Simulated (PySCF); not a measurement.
# Am⁺: excitation energy

Am⁺ [Rn] 5f7 7s1 (9S) → Am⁺ [Rn] 5f7 6d1 (9D), as a difference of total energies. Calculation: PySCF 2.14, in cc-pVDZ-X2C (9s8p6d4f1g, 100 functions); the spin-free X2C one-electron Hamiltonian (Gaussian nucleus). Correlated levels: valence: [Xe] 4f14 5d10 frozen; valence and next inner shell: [Kr] 4d10 4f14 frozen. The calculations carry no spin-orbit coupling.

```csv
method,excitation energy (eV)
UHF,1.690
LDA,2.163
PBE,2.045
PBE0,1.870
r2SCAN,1.847
MP2 (valence),2.041
SCS-MP2 (valence),1.960
MP2 (valence and next inner shell),2.104
SCS-MP2 (valence and next inner shell),2.029
```

Question: How much does correlation contribute at MP2 (valence and next inner shell)?

Answer: 2.104 − (1.690) = 0.414 eV, measured against UHF.

A first-order spin-orbit estimate (lowest level to lowest level, LS coupling) adds -0.287 eV.
